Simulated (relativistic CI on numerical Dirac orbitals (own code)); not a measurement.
**Inner-shell lines of Hg47+**

Calculated at this level of theory: Dirac-Coulomb-Breit CI, KLI orbitals optimised for each configuration, a model potential for QED, valence Slater integrals scaled by 0.9 (own radial code, finite nucleus).

Configurations in the expansion (outside the closed core [Ar]): 3d10 4s2 4p3, 3d9 4s2 4p4, 3d9 4s2 4p3 4f, 3d9 4s2 4p3 5p, 3d9 4s 4p5, 3d10 4s 4p4. Levels of other configurations are missing.

The table holds the strongest lines. The upper levels have an inner-shell vacancy. Auger decay, open to those above the ionisation limit, is not computed, and radiative decays to configurations outside the model are missing too. Absolute energies can be off by a few tenths of a per cent, and at this charge the scaling can make term splittings too narrow, so close lines can change order. LS names give the leading component, which can be well under half, for lower levels too. Brackets number the levels in order of energy.

| E (eV) | Upper | Lower | A (s⁻¹) | gA (s⁻¹) |
| --- | --- | --- | --- | --- |
| 2521.56 | 3d9 4s2 4p3 4f 2D_3/2 [101] | 3d10 4s2 4p3 2P°_3/2 [1] | 2.40e+14 | 9.62e+14 |
| 2522.38 | 3d9 4s2 4p3 4f 2F_5/2 [102] | 3d10 4s2 4p3 2P°_3/2 [1] | 2.39e+14 | 1.43e+15 |
| 2523.13 | 3d9 4s2 4p3 4f 2D_5/2 [252] | 3d10 4s2 4p3 4S°_3/2 [2] | 1.72e+14 | 1.03e+15 |
| 2523.39 | 3d9 4s2 4p3 4f 2F_7/2 [259] | 3d10 4s2 4p3 2D°_5/2 [3] | 2.39e+14 | 1.91e+15 |
| 2524.37 | 3d9 4s2 4p3 4f 2D_5/2 [394] | 3d10 4s2 4p3 2P°_3/2 [8] | 2.50e+14 | 1.50e+15 |
| 2524.42 | 3d9 4s2 4p3 4f 2D_5/2 [261] | 3d10 4s2 4p3 2D°_5/2 [3] | 2.39e+14 | 1.44e+15 |
| 2526.88 | 3d9 4s2 4p3 4f 2D_3/2 [396] | 3d10 4s2 4p3 2P°_3/2 [8] | 2.47e+14 | 9.87e+14 |
| 2610.18 | 3d9 4s2 4p3 4f 2D_3/2 [136] | 3d10 4s2 4p3 2P°_3/2 [1] | 4.77e+14 | 1.91e+15 |
| 2612.20 | 3d9 4s2 4p3 4f 2P_1/2 [137] | 3d10 4s2 4p3 2P°_3/2 [1] | 5.20e+14 | 1.04e+15 |
| 2612.22 | 3d9 4s2 4p3 4f 2D_5/2 [138] | 3d10 4s2 4p3 2P°_3/2 [1] | 4.79e+14 | 2.88e+15 |
| 2612.90 | 3d9 4s2 4p3 4f 2F_7/2 [347] | 3d10 4s2 4p3 2D°_5/2 [3] | 4.68e+14 | 3.74e+15 |
| 2613.37 | 3d9 4s2 4p3 4f 2D_3/2 [352] | 3d10 4s2 4p3 2P°_1/2 [4] | 4.55e+14 | 1.82e+15 |
| 2613.53 | 3d9 4s2 4p3 4f 2D_3/2 [338] | 3d10 4s2 4p3 4S°_3/2 [2] | 4.35e+14 | 1.74e+15 |
| 2614.17 | 3d9 4s2 4p3 4f 2F_5/2 [340] | 3d10 4s2 4p3 4S°_3/2 [2] | 3.43e+14 | 2.06e+15 |
| 2614.46 | 3d9 4s2 4p3 4f 2P_3/2 [350] | 3d10 4s2 4p3 2D°_5/2 [3] | 4.60e+14 | 1.84e+15 |
| 2614.57 | 3d9 4s2 4p3 4f 2P_1/2 [425] | 3d10 4s2 4p3 2P°_3/2 [8] | 5.02e+14 | 1.00e+15 |
| 2614.85 | 3d9 4s2 4p3 4f 2D_5/2 [351] | 3d10 4s2 4p3 2D°_5/2 [3] | 4.60e+14 | 2.76e+15 |
| 2615.48 | 3d9 4s2 4p3 4f 2D_5/2 [426] | 3d10 4s2 4p3 2P°_3/2 [8] | 4.96e+14 | 2.98e+15 |
| 2616.10 | 3d9 4s2 4p3 4f 2P_1/2 [353] | 3d10 4s2 4p3 2P°_1/2 [4] | 4.98e+14 | 9.95e+14 |
| 2617.17 | 3d9 4s2 4p3 4f 2D_3/2 [427] | 3d10 4s2 4p3 2P°_3/2 [8] | 4.88e+14 | 1.95e+15 |

The calculation behind this took 2.9 s of wall time on one thread (processor not recorded).
